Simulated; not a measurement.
Reactions of C₂H₇NSi, SMILES `CC1N[SiH2]1`.

Computed with an electronic-structure code on PBE0-D4/def2-TZVP structures; ΔE is electronic, products minus reactants. CCSD(T)/CBS adds triple-zeta CCSD(T) − MP2 to the extrapolated MP2 energy (def2 sets, frozen cores). This one scheme is used for every species. DFT in def2-TZVPP. For Mg outer-core shells are correlated without core-valence functions, which leaves a few kJ/mol of doubt a bond. Each species was taken in one conformer, which may not be the lowest.

```tsv
reaction	PBE-D4 (kJ/mol)	B2PLYP (kJ/mol)
`CC1N[SiH2]1` → `C=C[SiH2]N`	-93	-117
`CC1N[SiH2]1` → `CN1C[SiH2]1`	33	33
`CC1N[SiH2]1` + `CCCCC(C)C` → `CCC(C)CC(C)C` + `C1N[SiH2]1`	11	13
`CC1N[SiH2]1` + `[OH][MgH]` → `C[O][MgH]` + `C1N[SiH2]1`	63	62
`CC1N[SiH2]1` + NH₃ → `NC1N[SiH2]1` + CH₄	13	16
```

(1) Give the CCSD(T)/CBS values in the same order. (An estimate is asked.)

Largest T1 diagnostic: 0.012, for `NC1N[SiH2]1`.

## Answers

(1) Computed: -116, 36, 6, 69, 21 kJ/mol.

Wall times of runs on species here: PBE0-D4/def2-TZVP vibrational analysis (9 runs), 1.7 s to 5.3 min each. They ran on 2 to 4 threads of various AMD EPYC, Arm Neoverse and Intel Xeon processors (where recorded). Some shared hosts; development build.
